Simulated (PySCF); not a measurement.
Isomers of C2H7BO. Isolated molecules, 0 K electronic values unless said otherwise. One relaxed conformer stands for each flexible species; it need not be the lowest. Strings in code marks are SMILES.

Method: B3LYP-D3(BJ)/def2-TZVP // PBE0-D4/def2-TZVP run with PySCF. B3LYP has the VWN-RPA correlation part, as in Gaussian. Delta-SCF ions had no search for a lower state. Excitations are Tamm–Dancoff values on a coarser integration grid. The basis has no diffuse functions, so Rydberg states are missing or too high.

| species | S1 excitation (TDA) (eV) | S1–T1 gap (TDA) (eV) | S1 oscillator strength | vertical ionisation energy (Delta-SCF) (eV) |
|---|---|---|---|---|
| `BCOC` | 4.77 | 0.20 | 0.013 | 9.92 |
| `CB(C)O` (C–B–O–H torsion 2°) | 7.18 | 0.51 | 0.000 | 10.66 |
| `C(OB)C` (B–O–C–C torsion 115°) | 6.29 | 0.54 | 0.000 | 10.92 |
| `B(C)OC` (C–B–O–C torsion 180°) | 6.69 | 0.50 | 0.002 | 10.67 |
